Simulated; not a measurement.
Species: Gd3+. Configuration: [Xe] 4f6 6s1 (not the ground configuration).

All-electron calculation, scalar-relativistic Kohn-Sham, PBE, spin-polarised, spherical densities, finite nucleus; open shells are filled with parallel spins first (spin-orbit coupling, left out, can overturn this in heavy ions); Fermi nuclear charge, rms radius 5.1569 fm. Program: a radial shooting solver on a logarithmic mesh with Libxc functionals.

Energy parts (hartree):
part                       energy
total                 -11268.5805
kinetic                12098.7204
electron-nucleus      -27407.2281
Hartree                 4287.4931
exchange-correlation    -247.5659

Orbitals (lengths in bohr, moments of r in powers of bohr):
| orbital | occ. | eigenvalue (hartree) | <r^2> | <1/r> | <r^4> |
|---|---|---|---|---|---|
| 1s up | 1 | -1842.272 | 0.0006549 | 71.64 | 1.141e-06 |
| 1s down | 1 | -1842.271 | 0.0006549 | 71.64 | 1.141e-06 |
| 2s up | 1 | -305.3139 | 0.01028 | 16.62 | 0.0001816 |
| 2s down | 1 | -305.3117 | 0.01028 | 16.62 | 0.0001815 |
| 2p up | 3 | -271.8640 | 0.008283 | 15.52 | 0.0001357 |
| 2p down | 3 | -271.8624 | 0.008282 | 15.52 | 0.0001356 |
| 3s up | 1 | -68.79755 | 0.06830 | 6.096 | 0.007038 |
| 3s down | 1 | -68.70728 | 0.06818 | 6.102 | 0.007013 |
| 3p up | 3 | -58.43249 | 0.06849 | 5.731 | 0.007382 |
| 3p down | 3 | -58.34265 | 0.06835 | 5.737 | 0.007350 |
| 3d up | 5 | -44.73243 | 0.05757 | 5.437 | 0.005901 |
| 3d down | 5 | -44.66349 | 0.05740 | 5.443 | 0.005863 |
| 4s up | 1 | -15.01356 | 0.3437 | 2.575 | 0.1714 |
| 4s down | 1 | -14.80574 | 0.3438 | 2.574 | 0.1716 |
| 4p up | 3 | -11.58880 | 0.3873 | 2.369 | 0.2235 |
| 4p down | 3 | -11.38286 | 0.3876 | 2.368 | 0.2242 |
| 4d up | 5 | -6.84752 | 0.4630 | 2.094 | 0.3459 |
| 4d down | 5 | -6.64415 | 0.4649 | 2.090 | 0.3505 |
| 4f up | 6 | -1.68789 | 0.7971 | 1.597 | 1.478 |
| 4f down | 0 | -1.50132 | 0.8535 | 1.570 | 1.761 |
| 5s up | 1 | -3.04300 | 1.865 | 1.031 | 5.052 |
| 5s down | 1 | -2.93949 | 1.911 | 1.014 | 5.305 |
| 5p up | 3 | -2.15890 | 2.449 | 0.8893 | 8.963 |
| 5p down | 3 | -2.07854 | 2.514 | 0.8733 | 9.425 |
| 6s up | 1 | -0.93656 | 9.877 | 0.4297 | 136.7 |
| 6s down | 0 | -0.88114 | 9.844 | 0.4311 | 135.5 |

The highest occupied level is 6s up at -25.485 eV. The configuration is held as typed, so some empty levels lie below it. Spin moment in Bohr magnetons: 7. The spin density at the nucleus is 62.21 e/bohr^3 (1s 0.23, 2s -0.82, 3s -15.47, 4s 2.68, 5s 14.31, 6s 61.27). The density falls to 0.001 e/bohr^3 at r = 4.01 bohr.

Time and hardware: the run behind this took 0.23 s of wall time on one thread (processor not recorded).
